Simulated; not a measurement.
Neutral selenium, configuration [Ar] 3d10 4s2 4p3.5 4f0.5 (fractional occupations, a model configuration).

All-electron calculation, scalar-relativistic Kohn-Sham, SCAN, spin-unpolarised, spherical densities, finite nucleus; meta-GGA in the generalised Kohn-Sham scheme; Fermi nuclear charge, rms radius 4.14 fm. Program: a radial shooting solver on a logarithmic mesh with Libxc functionals.

Energy parts (eV):
total: -66134.820
kinetic: 67487.629
electron-nucleus: -159285.785
Hartree: 28064.784
exchange-correlation: -2401.449

Orbitals (lengths in bohr, moments of r in powers of bohr):
orbital,occ.,eigenvalue (eV),<1/r>,<r^2>,<r^4>
1s,2,-12543.23,34.55,0.002618,0.00001768
2s,2,-1626.013,7.649,0.04518,0.003539
2p,6,-1428.299,7.474,0.03586,0.002585
3s,2,-224.0965,2.493,0.3775,0.2272
3p,6,-161.4514,2.337,0.4064,0.2820
3d,10,-58.7110,2.032,0.4963,0.5575
4s,2,-22.1038,0.7404,3.637,21.39
4p,3.5,-10.5109,0.5977,5.570,53.91
4f,0.5,-0.2501,0.03732,901.1,1032000

The highest occupied level is 4f at -0.250 eV. Summed over all electrons, <r^2> = 485.8 bohr^2, which gives a Langevin (diamagnetic) susceptibility term of -385 x 10^-6 cm^3/mol.

Cost: the calculation behind this took 0.38 s of wall time on one thread (processor not recorded).
